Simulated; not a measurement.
# Nudged elastic band run: BFH₅NOS

The input (input.yaml):

```yaml
crystal:
  periodic: [false, false, false]
  atoms:
    - { symbol: B, position_ang: [-0.087234, -0.642768, -0.208978] }
    - { symbol: O, position_ang: [-0.743734, -0.101266, 0.854866] }
    - { symbol: H, position_ang: [-1.508975, -0.601631, 1.100995] }
    - { symbol: "N", position_ang: [1.065965, -0.054903, -0.730144] }
    - { symbol: H, position_ang: [1.452076, 0.787135, -0.365676] }
    - { symbol: H, position_ang: [1.547918, -0.435415, -1.512102] }
    - { symbol: F, position_ang: [-0.568771, -1.764074, -0.752092] }
    - { symbol: S, position_ang: [0.894181, 3.080738, 1.732465] }
    - { symbol: H, position_ang: [1.574707, 2.715872, 2.811003] }
    - { symbol: H, position_ang: [0.067966, 2.044612, 1.765365] }
basis:
  gaussian: { orbitals: "6-31G*" }
hamiltonian:
  xc: hf
neb:
  order_check: false
  images: 7
  f_tol: 0.05
  max_iterations: 60
  final_atoms:
    - { symbol: B, position_ang: [0.45561113, 0.89605302, -0.25399015] }
    - { symbol: O, position_ang: [-1.11887897, -0.66762787, 2.0954765] }
    - { symbol: H, position_ang: [-1.59945286, -0.49646916, 1.296195] }
    - { symbol: "N", position_ang: [1.54572231, 0.10800136, -0.5999933] }
    - { symbol: H, position_ang: [1.41582909, -0.76021979, -1.07170446] }
    - { symbol: H, position_ang: [2.48432034, 0.28802663, -0.32749063] }
    - { symbol: F, position_ang: [-0.76468153, 0.53493566, -0.6493293] }
    - { symbol: S, position_ang: [0.5250325, 2.47225908, 0.69447965] }
    - { symbol: H, position_ang: [1.82181074, 2.48437348, 0.97236466] }
    - { symbol: H, position_ang: [-1.07121374, 0.1689676, 2.53969404] }
  initial_path:
    images:
      - { positions_ang: [[-0.087234, -0.642768, -0.208978], [-0.743734, -0.101266, 0.854866], [-1.508975, -0.601631, 1.100995], [1.065965, -0.054903, -0.730144], [1.452076, 0.787135, -0.365676], [1.547918, -0.435415, -1.512102], [-0.568771, -1.764074, -0.752092], [0.894181, 3.080738, 1.732465], [1.574707, 2.715872, 2.811003], [0.067966, 2.044612, 1.765365]] }
      - { positions_ang: [[-0.06080338, -0.47780484, -0.16451667], [-0.59728305, -0.06568979, 1.07110931], [-1.40981082, -0.49618309, 1.31713125], [1.15675386, -0.05997844, -0.71429255], [1.55426669, 0.33456189, -0.4900996], [1.65147152, -0.1241534, -1.36027005], [-0.68920076, -1.30362733, -0.76483642], [0.71448656, 2.8336681, 1.46196021], [1.33043036, 2.56573791, 2.60450233], [0.04378801, 1.82176899, 1.73501419]] }
      - { positions_ang: [[-0.03437276, -0.31284167, -0.12005533], [-0.45083209, -0.03011358, 1.28735263], [-1.31064663, -0.39073517, 1.53326749], [1.24754272, -0.06505389, -0.69844111], [1.65645738, -0.11801123, -0.61452319], [1.75502504, 0.1871082, -1.2084381], [-0.80963052, -0.84318067, -0.77758085], [0.53479213, 2.58659819, 1.19145542], [1.08615372, 2.41560383, 2.39800167], [0.01961003, 1.59892597, 1.70466338]] }
      - { positions_ang: [[-0.00794214, -0.14787851, -0.075594], [-0.30438114, 0.00546263, 1.50359594], [-1.21148245, -0.28528726, 1.74940374], [1.33833158, -0.07012933, -0.68258966], [1.75864807, -0.57058434, -0.73894679], [1.85857856, 0.49836981, -1.05660616], [-0.93006028, -0.382734, -0.79032527], [0.35509769, 2.33952829, 0.92095062], [0.84187707, 2.26546974, 2.191501], [-0.00456796, 1.37608296, 1.67431257]] }
      - { positions_ang: [[0.01848848, 0.01708466, -0.03113266], [-0.15793019, 0.04103884, 1.71983925], [-1.11231826, -0.17983934, 1.96553999], [1.42912044, -0.07520477, -0.66673822], [1.86083877, -1.02315746, -0.86337038], [1.96213207, 0.80963141, -0.90477421], [-1.05049005, 0.07771267, -0.80306969], [0.17540325, 2.09245838, 0.65044583], [0.59760043, 2.11533566, 1.98500033], [-0.02874595, 1.15323995, 1.64396176]] }
      - { positions_ang: [[0.12776914, 0.23682675, -0.08684704], [-0.39816738, -0.13612783, 1.81374856], [-1.23410191, -0.2589968, 1.79820374], [1.45827091, -0.02940324, -0.65005199], [1.74958635, -0.95742304, -0.9154539], [2.09267914, 0.67923021, -0.76045331], [-0.97903792, 0.19201842, -0.76463459], [0.26281056, 2.18740856, 0.66145428], [0.90365301, 2.20759511, 1.73184141], [-0.28936289, 0.90717186, 1.86789483]] }
      - { positions_ang: [[0.23704981, 0.45656884, -0.14256141], [-0.63840458, -0.31329451, 1.90765788], [-1.35588556, -0.33815425, 1.63086749], [1.48742137, 0.01639829, -0.63336576], [1.63833393, -0.89168862, -0.96753742], [2.22322621, 0.54882902, -0.61613242], [-0.90758579, 0.30632417, -0.7261995], [0.35021787, 2.28235873, 0.67246274], [1.20970559, 2.29985457, 1.4786825], [-0.54997984, 0.66110377, 2.0918279]] }
      - { positions_ang: [[0.34633047, 0.67631093, -0.19827578], [-0.87864178, -0.49046119, 2.00156719], [-1.47766921, -0.4173117, 1.46353125], [1.51657184, 0.06219983, -0.61667953], [1.52708151, -0.82595421, -1.01962094], [2.35377327, 0.41842782, -0.47181152], [-0.83613366, 0.42062992, -0.6877644], [0.43762518, 2.3773089, 0.68347119], [1.51575816, 2.39211403, 1.22552358], [-0.81059679, 0.41503568, 2.31576097]] }
      - { positions_ang: [[0.45561113, 0.89605302, -0.25399015], [-1.11887897, -0.66762787, 2.0954765], [-1.59945286, -0.49646916, 1.296195], [1.54572231, 0.10800136, -0.5999933], [1.41582909, -0.76021979, -1.07170446], [2.48432034, 0.28802663, -0.32749063], [-0.76468153, 0.53493566, -0.6493293], [0.5250325, 2.47225908, 0.69447965], [1.82181074, 2.48437348, 0.97236466], [-1.07121374, 0.1689676, 2.53969404]] }
```

Command:

```bash
$ dft run input.yaml --threads 1 --pin off --max-ram 2048MiB --backend cpu --events-out ev --progress --plain --runs-dir out
```

Output, in part (warnings, iteration lines):

```
NEB end point (image 0): max|allowed force component| = 2.902e-2 eV/Å (the criterion of neb.relax_end_points is 1.000e-2)
NEB end point (image 8): max|allowed force component| = 2.604e-2 eV/Å (the criterion of neb.relax_end_points is 1.000e-2)
NEB iter   1: max|band force component| = 3.008e2 eV/Å  barrier→ = 50.7937 eV  barrier← = 49.8422 eV  Δτ_max = 0.2000 Å  (312 SCF iters)
NEB iter   2: max|band force component| = 4.362e1 eV/Å  barrier→ = 11.1681 eV  barrier← = 10.2165 eV  Δτ_max = 0.1984 Å  (251 SCF iters)
NEB iter   3: max|band force component| = 2.847e1 eV/Å  barrier→ = 7.5097 eV  barrier← = 6.5581 eV  Δτ_max = 0.2000 Å  (222 SCF iters)
NEB iter   4: max|band force component| = 1.021e1 eV/Å  barrier→ = 3.5471 eV  barrier← = 2.5956 eV  Δτ_max = 0.2000 Å  (221 SCF iters)
NEB iter   5: max|band force component| = 5.504e0 eV/Å  barrier→ = 2.8550 eV  barrier← = 1.9034 eV  Δτ_max = 0.2000 Å  (227 SCF iters)
NEB iter   6: max|band force component| = 4.062e0 eV/Å  barrier→ = 3.2023 eV  barrier← = 2.2507 eV  Δτ_max = 0.2000 Å  (219 SCF iters)
NEB iter   7: max|band force component| = 3.027e0 eV/Å  barrier→ = 2.9687 eV  barrier← = 2.0171 eV  Δτ_max = 0.1988 Å  (225 SCF iters)
NEB iter   8: max|band force component| = 3.022e0 eV/Å  barrier→ = 2.6040 eV  barrier← = 1.6524 eV  Δτ_max = 0.1006 Å  (221 SCF iters)
NEB iter   9: max|band force component| = 2.201e0 eV/Å  barrier→ = 2.3382 eV  barrier← = 1.3866 eV  Δτ_max = 0.0999 Å  (226 SCF iters)
NEB iter  10: max|band force component| = 2.036e0 eV/Å  barrier→ = 2.0111 eV  barrier← = 1.0595 eV  Δτ_max = 0.1000 Å  (228 SCF iters)
NEB iter  11: max|band force component| = 2.527e0 eV/Å  barrier→ = 1.8090 eV  barrier← = 0.8574 eV  Δτ_max = 0.0503 Å  (229 SCF iters)
NEB iter  12: max|band force component| = 1.933e0 eV/Å  barrier→ = 1.7824 eV  barrier← = 0.8308 eV  Δτ_max = 0.1010 Å  (232 SCF iters)
NEB iter  13: max|band force component| = 1.118e0 eV/Å  barrier→ = 1.7395 eV  barrier← = 0.7879 eV  Δτ_max = 0.2000 Å  (222 SCF iters)
NEB iter  14: max|band force component| = 9.978e-1 eV/Å  barrier→ = 1.8636 eV  barrier← = 0.9120 eV  Δτ_max = 0.2000 Å  (217 SCF iters)
NEB iter  15: max|band force component| = 1.561e0 eV/Å  barrier→ = 2.5458 eV  barrier← = 1.5942 eV  Δτ_max = 0.1008 Å  (225 SCF iters)
NEB iter  16: max|band force component| = 1.019e0 eV/Å  barrier→ = 2.9031 eV  barrier← = 1.9516 eV  Δτ_max = 0.1008 Å  (220 SCF iters)
NEB iter  17: max|band force component| = 7.478e-1 eV/Å  barrier→ = 3.1478 eV  barrier← = 2.1962 eV  Δτ_max = 0.1023 Å  (228 SCF iters)
NEB iter  18: max|band force component| = 1.771e0 eV/Å  barrier→ = 3.4311 eV  barrier← = 2.4796 eV  Δτ_max = 0.0502 Å  (216 SCF iters)
NEB iter  19: max|band force component| = 2.337e0 eV/Å  barrier→ = 3.3708 eV  barrier← = 2.4192 eV  Δτ_max = 0.1012 Å  (224 SCF iters)
NEB iter  20: max|band force component| = 3.383e0 eV/Å  barrier→ = 3.0041 eV  barrier← = 2.0525 eV  Δτ_max = 0.2000 Å  (215 SCF iters)
NEB iter  21: max|band force component| = 4.549e0 eV/Å  barrier→ = 2.5174 eV  barrier← = 1.5658 eV  Δτ_max = 0.1011 Å  (230 SCF iters)
NEB iter  22: max|band force component| = 2.214e0 eV/Å  barrier→ = 2.1648 eV  barrier← = 1.2133 eV  Δτ_max = 0.1996 Å  (230 SCF iters)
NEB iter  23: max|band force component| = 2.292e0 eV/Å  barrier→ = 1.6495 eV  barrier← = 0.6979 eV  Δτ_max = 0.1006 Å  (229 SCF iters)
NEB iter  24: max|band force component| = 2.326e0 eV/Å  barrier→ = 1.8406 eV  barrier← = 0.8890 eV  Δτ_max = 0.1994 Å  (229 SCF iters)
NEB iter  25: max|band force component| = 2.028e0 eV/Å  barrier→ = 2.3919 eV  barrier← = 1.4403 eV  Δτ_max = 0.2000 Å  (226 SCF iters)
NEB iter  26: max|band force component| = 1.095e1 eV/Å  barrier→ = 3.1720 eV  barrier← = 2.2204 eV  Δτ_max = 0.0999 Å  (227 SCF iters)
NEB iter  27: max|band force component| = 2.632e0 eV/Å  barrier→ = 3.5426 eV  barrier← = 2.5910 eV  Δτ_max = 0.2000 Å  (228 SCF iters)
NEB iter  28: max|band force component| = 3.948e0 eV/Å  barrier→ = 4.3477 eV  barrier← = 3.3961 eV  Δτ_max = 0.1003 Å  (230 SCF iters)
NEB iter  29: max|band force component| = 2.445e0 eV/Å  barrier→ = 3.6080 eV  barrier← = 2.6564 eV  Δτ_max = 0.2000 Å  (230 SCF iters)
NEB iter  30: max|band force component| = 3.179e0 eV/Å  barrier→ = 2.9113 eV  barrier← = 1.9597 eV  Δτ_max = 0.1010 Å  (231 SCF iters)
NEB iter  31: max|band force component| = 4.129e0 eV/Å  barrier→ = 2.5799 eV  barrier← = 1.6283 eV  Δτ_max = 0.0501 Å  (218 SCF iters)
NEB iter  32: max|band force component| = 2.805e0 eV/Å  barrier→ = 2.4190 eV  barrier← = 1.4674 eV  Δτ_max = 0.1003 Å  (234 SCF iters)
NEB iter  33: max|band force component| = 1.974e0 eV/Å  barrier→ = 2.0967 eV  barrier← = 1.1451 eV  Δτ_max = 0.2000 Å  (234 SCF iters)
NEB iter  34: max|band force component| = 2.360e0 eV/Å  barrier→ = 1.7033 eV  barrier← = 0.7518 eV  Δτ_max = 0.2000 Å  (228 SCF iters)
NEB iter  35: max|band force component| = 2.840e0 eV/Å  barrier→ = 1.9472 eV  barrier← = 0.9957 eV  Δτ_max = 0.2000 Å  (225 SCF iters)
NEB iter  36: max|band force component| = 2.447e0 eV/Å  barrier→ = 2.1408 eV  barrier← = 1.1892 eV  Δτ_max = 0.2000 Å  (225 SCF iters)
NEB iter  37: max|band force component| = 1.645e0 eV/Å  barrier→ = 2.2971 eV  barrier← = 1.3455 eV  Δτ_max = 0.1976 Å  (228 SCF iters)
NEB iter  38: max|band force component| = 1.464e0 eV/Å  barrier→ = 2.8933 eV  barrier← = 1.9418 eV  Δτ_max = 0.2000 Å  (230 SCF iters)
NEB iter  39: max|band force component| = 2.401e0 eV/Å  barrier→ = 3.9297 eV  barrier← = 2.9781 eV  Δτ_max = 0.1022 Å  (230 SCF iters)
NEB iter  40: max|band force component| = 2.860e0 eV/Å  barrier→ = 4.2997 eV  barrier← = 3.3481 eV  Δτ_max = 0.0506 Å  (227 SCF iters)
NEB iter  41: max|band force component| = 2.008e0 eV/Å  barrier→ = 4.0742 eV  barrier← = 3.1226 eV  Δτ_max = 0.0504 Å  (231 SCF iters)
NEB iter  42: max|band force component| = 1.609e0 eV/Å  barrier→ = 3.8419 eV  barrier← = 2.8903 eV  Δτ_max = 0.1007 Å  (239 SCF iters)
NEB iter  43: max|band force component| = 2.473e0 eV/Å  barrier→ = 3.6018 eV  barrier← = 2.6503 eV  Δτ_max = 0.1015 Å  (235 SCF iters)
NEB iter  44: max|band force component| = 2.644e0 eV/Å  barrier→ = 3.2432 eV  barrier← = 2.2916 eV  Δτ_max = 0.1992 Å  (232 SCF iters)
NEB iter  45: max|band force component| = 1.893e0 eV/Å  barrier→ = 2.7080 eV  barrier← = 1.7564 eV  Δτ_max = 0.2000 Å  (230 SCF iters)
NEB iter  46: max|band force component| = 1.355e1 eV/Å  barrier→ = 3.5039 eV  barrier← = 2.5523 eV  Δτ_max = 0.1011 Å  (224 SCF iters)
NEB iter  47: max|band force component| = 1.825e0 eV/Å  barrier→ = 2.2275 eV  barrier← = 1.2759 eV  Δτ_max = 0.2000 Å  (226 SCF iters)
NEB iter  48: max|band force component| = 1.519e0 eV/Å  barrier→ = 2.0905 eV  barrier← = 1.1389 eV  Δτ_max = 0.1984 Å  (230 SCF iters)
NEB iter  49: max|band force component| = 2.112e0 eV/Å  barrier→ = 2.0832 eV  barrier← = 1.1316 eV  Δτ_max = 0.1000 Å  (221 SCF iters)
NEB iter  50: max|band force component| = 2.197e0 eV/Å  barrier→ = 2.0070 eV  barrier← = 1.0554 eV  Δτ_max = 0.0512 Å  (228 SCF iters)
NEB iter  51: max|band force component| = 1.757e0 eV/Å  barrier→ = 1.9689 eV  barrier← = 1.0173 eV  Δτ_max = 0.0503 Å  (233 SCF iters)
NEB iter  52: max|band force component| = 6.588e-1 eV/Å  barrier→ = 1.9120 eV  barrier← = 0.9605 eV  Δτ_max = 0.1010 Å  (228 SCF iters)
NEB iter  53: max|band force component| = 5.355e-1 eV/Å  barrier→ = 1.8205 eV  barrier← = 0.8690 eV  CI = image 3  Δτ_max = 0.1031 Å  (233 SCF iters)
NEB iter  54: max|band force component| = 6.632e-1 eV/Å  barrier→ = 1.7896 eV  barrier← = 0.8380 eV  CI = image 3  Δτ_max = 0.1008 Å  (232 SCF iters)
NEB iter  55: max|band force component| = 5.841e-1 eV/Å  barrier→ = 1.7473 eV  barrier← = 0.7957 eV  CI = image 3  Δτ_max = 0.1023 Å  (231 SCF iters)
NEB iter  56: max|band force component| = 5.703e-1 eV/Å  barrier→ = 1.6982 eV  barrier← = 0.7466 eV  CI = image 3  Δτ_max = 0.1995 Å  (222 SCF iters)
NEB iter  57: max|band force component| = 5.517e-1 eV/Å  barrier→ = 1.6203 eV  barrier← = 0.6687 eV  CI = image 3  Δτ_max = 0.1961 Å  (228 SCF iters)
NEB iter  58: max|band force component| = 9.719e-1 eV/Å  barrier→ = 1.5824 eV  barrier← = 0.6308 eV  CI = image 3  Δτ_max = 0.1028 Å  (229 SCF iters)
NEB iter  59: max|band force component| = 8.205e-1 eV/Å  barrier→ = 1.5823 eV  barrier← = 0.6307 eV  CI = image 3  Δτ_max = 0.2000 Å  (233 SCF iters)
NEB iter  60: max|band force component| = 5.621e-1 eV/Å  barrier→ = 1.6224 eV  barrier← = 0.6709 eV  CI = image 3  Δτ_max = 0.1978 Å  (226 SCF iters)
Error: NEB band did not converge after 60 iterations: max|band force component| = 5.62e-1 eV/Å (threshold 5.0e-2); raise `neb.max_iterations` in a new run, which can start from the last band evaluated (`neb.initial_path`, with `crystal.atoms` and `neb.final_atoms` set to its first and last images), …
```

The run ended unconverged. The band didn't meet its force threshold, so its energies are provisional: the largest band force was still 0.56 eV/Å, and over the last iterations the top moved between 1.58 and 1.62 eV. Neighbouring images lie up to 2.7 Å apart, so the band is torn or far too coarse. Inner images lie below an end point, which means an intermediate or an end that isn't the lowest structure nearby. The orbitals stay closed-shell, which can raise the energy where a bond breaks towards radicals; this wasn't checked here.

Final band (atoms are numbered from 1 in the order of the input):

| image | path coordinate (Å) | energy (kcal/mol) | B1–O2 (Å) | S8–H10 (Å) | B1–S8 (Å) |
| --- | --- | --- | --- | --- | --- |
| 0 | 0.00 | 0.0 | 1.36 | 1.33 | 4.31 |
| 1 | 2.56 | 1.5 | 1.36 | 1.33 | 4.12 |
| 2 | 5.13 | 3.3 | 1.36 | 1.33 | 3.62 |
| 3 | 7.68 | 37.4 | 1.77 | 2.85 | 1.91 |
| 4 | 10.36 | 22.1 | 3.33 | 3.48 | 1.84 |
| 5 | 13.05 | 20.5 | 3.47 | 5.16 | 1.84 |
| 6 | 15.74 | 19.6 | 3.51 | 5.70 | 1.84 |
| 7 | 18.42 | 22.3 | 4.13 | 5.49 | 1.84 |
| 8 | 21.09 | 21.9 | 3.23 | 3.36 | 1.84 |

Time of the run: 9.7 min on 1 thread of Intel(R) Xeon(R) Platinum 8488C (Sapphire Rapids) (shared host), peak memory 0.18 GiB.
